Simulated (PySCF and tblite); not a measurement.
Values are calculated unless marked as measured or tabulated.
C7H7N, numbered as in [CH2:1]=[CH:2][c:3]1[cH:4][cH:5][cH:6][cH:7][n:8]1.

The ensemble was built from 60 distance-geometry starts (ETKDG and KDG, MMFF94s, GFN2-xTB) and rests on GFN2-xTB geometries. Weights use PBE0-D3(BJ)/def2-SVP (IEF-PCM, chloroform) energies plus GFN2-xTB zero-point and thermal terms (modes under about 100 cm⁻¹ blended into free rotors). Symmetry numbers and mirror images are counted. Conformers within 3 kcal/mol (GFN2-xTB free energy) were kept, 10 at most. GIAO shieldings: WP04/pcSseg-1 (IEF-PCM, chloroform). Shifts are against TMS (¹H), TMS (¹³C) at the same level; of two unlike H on one atom, a is the less shielded. (PySCF 2.14, tblite 0.8.)

Torsions listed: C1–C2–C3–N8.

```json
{"conformer": "1", "shape": "0°", "symmetry": "Cs", "E(GFN2) kcal/mol": "0.00", "E(DFT) kcal/mol": "0.00"}
{"conformer": "2", "shape": "180°", "symmetry": "Cs", "E(GFN2) kcal/mol": "0.43", "E(DFT) kcal/mol": "0.96"}
```

(1) How much do the weights at 298.15 K and the averaged shift of H1a depend on how the conformers are weighted?

Answers

(1) 
| weighting | 1 (%) | 2 (%) | δ (ppm) | rms dipole (D) |
| --- | --- | --- | --- | --- |
| DFT energy with thermal terms, symmetry and mirror images (full scheme) | 82 | 18 | 6.84 | 2.39 |
| DFT energy with symmetry and mirror images | 83 | 17 | 6.85 | 2.39 |
| bare DFT energy | 83 | 17 | 6.85 | 2.39 |
| GFN2-xTB energy with symmetry and mirror images | 68 | 32 | 6.73 | 2.42 |
| GFN2-xTB free energy | 65 | 35 | 6.71 | 2.43 |
| leading conformer alone | 100 | 0 | 6.98 | 2.36 |
| equal weights | 50 | 50 | 6.59 | 2.46 |

The largest departure from the full scheme, 0.25 ppm, comes with: equal weights.

Time and hardware: the calculation behind this (15 atoms in its input) took 80 s of wall time on one thread of Intel Xeon 6975P-C. The host was shared, so the time is rough.
